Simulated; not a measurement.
Compare A (`BC1(C)[SiH2]C1=N`) with its isomer B (`BC(=C)N1C[SiH2]1`).

Computed with an electronic-structure code on PBE0-D4/def2-TZVP structures; ΔE is electronic, products minus reactants. CBS: MP2 limit from def2 TZ/QZ plus the TZ coupled-cluster correction, frozen cores. Functionals use def2-TZVPP. B3LYP here is the variant with VWN-RPA as its local correlation; programs differ in this. Each species was taken in one conformer, which may not be the lowest.

Task: Which isomer does CCSD(T)/CBS put lower? Give the gap. (Estimate.)

Result: Computed: B, by 0.6 kcal/mol.

Task: Give E(B) − E(A) in kcal/mol with B3LYP, r2SCAN-D4, HF/def2-TZVPP, B3LYP-D4, CCSD/def2-TZVPP, PBE0-D4, CCSD(T)/def2-TZVPP. (Estimate.)

Result: Computed: B3LYP -3.1, r2SCAN-D4 1.6, HF/def2-TZVPP -11.7, B3LYP-D4 -2.6, CCSD/def2-TZVPP -1.9, PBE0-D4 1.8, CCSD(T)/def2-TZVPP 0.1. The order is the other way round with r2SCAN-D4, PBE0-D4.

Largest T1 diagnostic: 0.013.

In def2-TZVPP, CCSD(T) changes the Hartree–Fock value by +11.8 kcal/mol (the triples alone add +2.0 kcal/mol) and MP2 changes it by +12.0 kcal/mol. From PBE to PBE0 (25 % exact exchange), in def2-TZVPP and without D4, E(B) − E(A) moves by −2.3 kcal/mol.

Wall-clock times of runs on species here (14 atoms): PBE0-D4/def2-TZVPP single point (2 runs), 3.5 to 4.3 s each; CCSD(T)/def2-TZVPP single point (2 runs), 7.9 to 18 min each. They ran on 4 threads of Arm Neoverse V1 or Intel Xeon Platinum 8375C. The hosts were shared with other jobs. The program was a development build.
